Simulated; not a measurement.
Results of a calculation; reference values are marked as such.
Task: Numerical settings for the thorium ion Th2+, [Rn] 5f1 6d1. Level of theory: scalar-relativistic Kohn-Sham, r2SCAN, spin-polarised, spherical densities, finite nucleus; open shells are filled with parallel spins first (spin-orbit coupling, left out, can overturn this in heavy ions); meta-GGA in the generalised Kohn-Sham scheme; Fermi nuclear charge, rms radius 5.7848 fm (a radial shooting solver on a logarithmic mesh with Libxc functionals). The defaults (mesh step 0.008 in ln r, mesh end at 40 bohr or more with all orbitals vanishing there, Anderson mixing 0.5 over 9 steps, residual threshold near 1e-9 with the energy settled to 1e-9 hartree or 1e-11 of itself, here a cap of 83 iterations) give E = -26435.966 hartree and 5f at -13.611 eV in 11 iterations. Times are rough (one thread of a shared host). One setting is changed at a time: mesh step in ln r 0.08; mesh step in ln r 0.12; mesh step in ln r 0.012; mesh end (bohr) 5; mesh end (bohr) 12; residual threshold 1e-13; residual threshold 0.01; mixing 0.2; linear mixing, mixing 0.05; linear mixing, mixing 0.8; mixing history 3; iteration cap 5. Which runs fail to converge, and which converge to a wrong energy?

Result: Not converged within the cap: mesh step in ln r 0.08; mesh step in ln r 0.12; linear mixing, mixing 0.05; iteration cap 5. Settings that end as converged yet miss the energy by more than 1 mhartree: mesh end (bohr) 5 (+0.0466 hartree).

Time and hardware: 13 timed runs behind this (4 unconverged or failed) lasted 0.02 to 5.7 s of wall time each (median 0.38 s), on one thread of Arm Neoverse N1. The machines were shared, so the times are rough.
